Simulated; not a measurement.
Polarisability of neutral holmium, [Xe] 4f11 6s2, at imaginary frequency. Calculated with a radial shooting solver on a logarithmic mesh with Libxc functionals: non-relativistic Kohn-Sham, LB94 model potential, spin-unpolarised, spherical densities, point nucleus; relativity is left out, which matters for an element this heavy. Response by self-consistent Sternheimer equations with the Hartree and adiabatic LDA kernel.

w (hartree)  alpha1(iw) (bohr^3)
0.00266                    144.1
0.0143                     142.3
0.0360                     132.7
0.0697                     109.3
0.118                      76.38
0.186                      47.03
0.280                      27.64
0.413                      16.49
0.605                      10.22
0.892                      6.467
1.35                       3.965
2.12                       2.217
3.59                       1.071
6.94                      0.4117
17.5                     0.09771

Static values: alpha1 = 144.2 bohr^3 (21.37 angstrom^3; uncoupled 264.1). C6 = 2038, triple-dipole C9 = 211900 atomic units. One-pole (London) frequency 4 C6 / (3 alpha1^2) = 0.131 hartree, against 0.232 for minus the highest occupied eigenvalue. Recommended static value: 165 bohr^3 (Schwerdtfeger and Nagle, 2023 table).

Beside tabulated values, note that spin-unpolarised runs miss the spin-polarisation part of the exchange energy of open shells.

The calculation behind this needed 0.96 s on one thread (processor not recorded).
